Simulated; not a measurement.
Mn22+, 3 electrons, occupied as 1s1.75 2s1 3d0.25 (fractional occupations, a model configuration).

Calculated with a radial shooting solver on a logarithmic mesh with Libxc functionals: non-relativistic Kohn-Sham, revTPSS, spin-polarised, spherical densities, point nucleus; open shells are filled with parallel spins first; meta-GGA in the generalised Kohn-Sham scheme.

Energy parts (eV):
total: -16681.791
kinetic: 16680.351
electron-nucleus: -33915.326
Hartree: 979.260
exchange-correlation: -426.076

Orbitals (lengths in bohr, moments of r in powers of bohr):
orbital,occ.,eigenvalue (eV),<r^4>
1s up,1,-7898.039,0.00006152
1s down,0.75,-7866.687,0.00006175
2s up,1,-1847.481,0.008852
3d up,0.25,-769.1779,0.09287

The highest occupied level is 3d up at -769.18 eV. The density falls to 0.001 e/bohr^3 at r = 1.02 bohr.

Run on one thread of a shared host, so times are rough (Arm Neoverse V2): 0.24 s of CPU time, 0.24 s wall, 51 iterations on 2476 mesh points.
